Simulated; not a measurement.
Born–Oppenheimer molecular dynamics of ClGe3H7 (11 atoms, charge 0, multiplicity 1). It starts at the highest image of a converged band, a first-order saddle point between two minima.

The calculation used an electronic-structure code, RKS PBE/def2-SVP.

```
ensemble                      : NVE (velocity Verlet)
time step                     : 0.5 fs
steps asked                   : 200
starting velocities drawn for : 100 K
seed                          : 4010
```

First frame:

```xyz
11
Properties=species:S:1:pos:R:3
Ge -0.641 -0.356 0.544
H 0.462 -0.590 1.653
Ge 2.006 0.270 0.229
H 2.843 -0.935 0.738
H 2.265 0.451 -1.293
H 2.444 1.551 1.003
Ge -0.727 1.865 -0.544
H -2.197 1.999 -1.025
H -0.456 2.911 0.569
H 0.223 2.074 -1.752
Cl -0.306 -1.950 -0.980
```

Q: What does the run give?

A: The run went to its last step.

| Item | Value |
| --- | --- |
| steps done | 200 |
| time covered | 100 fs |
| mean temperature over the second half | 697 K |
| spread of the potential energy over the second half | 18.3 meV per atom |
| mean potential energy of the second half above the start | -63.2 meV per atom |

The conserved energy stayed within 0.05 meV per atom of its start (net change 0.024 meV per atom), so the integration is sound. The kinetic energy rose, since the run started high on the potential surface and went downhill. A run of 0.1 ps of so small a system gives no equilibrium averages. The orbitals stay closed-shell, which can raise the energy where a bond breaks towards radicals; this wasn't checked here.

Q: What happens to the structure?

A: Between its relaxed ends the band would form H2–Ge3 and break Ge1–H2, Ge1–Ge3. These pairs go: H2–Ge3 2.27 → 2.83 Å, Ge1–H2 1.58 → 1.57 Å, Ge1–Ge3 2.74 → 2.30 Å. In the last frame they stand as before the step (other bonds may differ from the relaxed reactants and products). It ends as one piece, ClGe3H7. Pairs count as bonded within 1.25 times the sum of covalent radii (0.12 Å more for H–H). The details hang on the random start.

Q: How do temperature and energy run in time?

A: 
```json
{"time (fs)": "0", "T (K)": "100", "potential energy less start (eV)": "0.000", "conserved less start (meV/atom)": "0.00"}
{"time (fs)": "8", "T (K)": "68", "potential energy less start (eV)": "0.037", "conserved less start (meV/atom)": "0.01"}
{"time (fs)": "16", "T (K)": "87", "potential energy less start (eV)": "0.015", "conserved less start (meV/atom)": "0.00"}
{"time (fs)": "24", "T (K)": "129", "potential energy less start (eV)": "-0.033", "conserved less start (meV/atom)": "0.01"}
{"time (fs)": "32", "T (K)": "242", "potential energy less start (eV)": "-0.165", "conserved less start (meV/atom)": "0.01"}
{"time (fs)": "40", "T (K)": "561", "potential energy less start (eV)": "-0.537", "conserved less start (meV/atom)": "0.00"}
{"time (fs)": "48", "T (K)": "764", "potential energy less start (eV)": "-0.772", "conserved less start (meV/atom)": "-0.01"}
{"time (fs)": "56", "T (K)": "650", "potential energy less start (eV)": "-0.640", "conserved less start (meV/atom)": "0.00"}
{"time (fs)": "64", "T (K)": "472", "potential energy less start (eV)": "-0.432", "conserved less start (meV/atom)": "0.01"}
{"time (fs)": "72", "T (K)": "731", "potential energy less start (eV)": "-0.734", "conserved less start (meV/atom)": "0.00"}
{"time (fs)": "80", "T (K)": "1025", "potential energy less start (eV)": "-1.077", "conserved less start (meV/atom)": "-0.02"}
{"time (fs)": "88", "T (K)": "762", "potential energy less start (eV)": "-0.770", "conserved less start (meV/atom)": "0.00"}
{"time (fs)": "96", "T (K)": "576", "potential energy less start (eV)": "-0.553", "conserved less start (meV/atom)": "0.02"}
```

Run time: 5.8 min on 4 threads of Arm Neoverse V2, on a shared host, peak memory 0.26 GiB.
